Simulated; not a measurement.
**Worked example: the barrier**

An elementary step of C$_{2}$H$_{3}$AlCl$_{2}$, singlet (AlHCl₂ ([Cl][AlH][Cl]) + C₂H₂ (C#C) → C₂H₃AlCl₂ ([CH2][CH][Al]([Cl])[Cl]); bonds formed: Al1–C5, H2–C6; bonds broken: Al1–H2). “Start” is the structure reached by relaxing down from the saddle towards the reactants; PBE0-D4/def2-TZVP structures. The saddle:

Al1  (-0.927, 0.153, -0.309)
H2  (-0.780, -1.253, 0.500)
Cl3  (-1.248, -0.081, -2.373)
Cl4  (-2.001, 1.629, 0.732)
C5  (1.110, 0.456, 0.019)
C6  (0.961, -0.636, 0.583)
H7  (1.742, 1.272, -0.276)
H8  (1.143, -1.541, 1.124)
(Å)

Computed with an electronic-structure code (basis: def2-TZVPP and def2-QZVPP); correlated methods freeze the cores.

Energies in eV:

| quantity | saddle | start |
| --- | --- | --- |
| Hartree–Fock, triple zeta (X = 3) | -33701.44629 | -33702.40697 |
| Hartree–Fock, quadruple zeta (X = 4) | -33702.43013 | -33703.38630 |
| MP2 correlation, X = 3 | -20.97727 | -20.84801 |
| MP2 correlation, X = 4 | -22.79041 | -22.66548 |
| CCSD(T) correlation, X = 3 | -23.42660 | -23.21070 |

Q: Work out the barrier at the basis limit: extrapolate Hartree–Fock as E(X) = E∞ + A exp(−7.88 √X) and the MP2 correlation as E(X) = E∞ + B X^−2.97 (the exponents that Neese and Valeev fitted for def2-TZVPP and QZVPP), then add CCSD(T) − MP2 in triple zeta.

A: Each step is linear, so take the differences first (saddle − start): Hartree–Fock 0.96068 (X = 3) and 0.95617 (X = 4); MP2 correlation -0.12926 and -0.12493; CCSD(T) correlation -0.21590.
Two points give E∞ = E(4) + w [E(4) − E(3)], with w = 1/(exp(7.88 (2 − √3)) − 1) = 0.1377 for Hartree–Fock and w = 1/((4/3)^2.97 − 1) = 0.7407 for the correlation.
Hartree–Fock: 0.95617 + 0.1377 × (-0.00451) = 0.9555 eV.
MP2 correlation: -0.12493 + 0.7407 × 0.00433 = -0.1217 eV.
CCSD(T) − MP2: -0.21590 − (-0.12926) = -0.0866 eV.
Sum: 0.9555 + (-0.1217) + (-0.0866) = 0.7472 eV, or 17.23 kcal/mol. Plain CCSD(T) in triple zeta gives 0.7448 eV, so the larger basis shifts the result by 0.0024 eV.

The T1 diagnostic stays at or below 0.016.

Labels in which every atom is bracketed show which atoms are joined, not bond orders.

For scale, one of the runs: CCSD(T)/def2-TZVPP, 230 basis functions, launched by `dft run in.yaml --threads 4 --pin off --events-out ev --progress --plain --max-ram 9574MiB`. Time: 76 s of wall clock on 4 CPU threads of an Arm Neoverse V2; the host was shared. Peak host memory: 3.6 GiB.
